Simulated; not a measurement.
Results of a calculation; reference values are marked as such.
Question: These are the eigenvalues of the occupied orbitals of an atom or ion with whole-number occupations (hartree). Code: a radial shooting solver on a logarithmic mesh with Libxc functionals. Model: Dirac Kohn-Sham, PBE, spin-unpolarised, spherical densities, finite nucleus; Fermi nuclear charge, rms radius of each element as measured or else 0.836 A^(1/3) + 0.57 fm.

orbital  eigenvalue
1s1/2     -4141.056
2s1/2     -771.9022
2p1/2     -744.8366
2p3/2     -611.6268
3s1/2     -195.6480
3p1/2     -183.1864
3p3/2     -152.5863
3d3/2     -132.5048
3d5/2     -126.2589
4s1/2     -50.99752
4p1/2     -45.37139
4p3/2     -37.43740
4d3/2     -28.38179
4d5/2     -26.91758
4f5/2     -15.03194
4f7/2     -14.65431
5s1/2     -12.79942
5p1/2     -10.62845
5p3/2      -8.77143
5d3/2      -5.56781
5d5/2      -5.28964
6s1/2      -3.50666
6p1/2      -2.83783
6p3/2      -2.47383

Which element is it, and in what charge state? The configuration may be excited. Open shells, if any, fill j = l - 1/2 first.

Answer: Z = 91, protactinium, charge +5: Pa5+ in [Rn]. The list shows which subshells hold electrons but not how many an open one holds; the 1s level, -4141.1 hartree, gives Z - s = 91.0 by -(Z - s)^2/2, which with screening and relativity narrows Z to a few neighbours, and the depths of the outer levels then fix element, charge and occupations together.

The calculation behind this needed 0.2 s of wall time on one thread (processor not recorded).
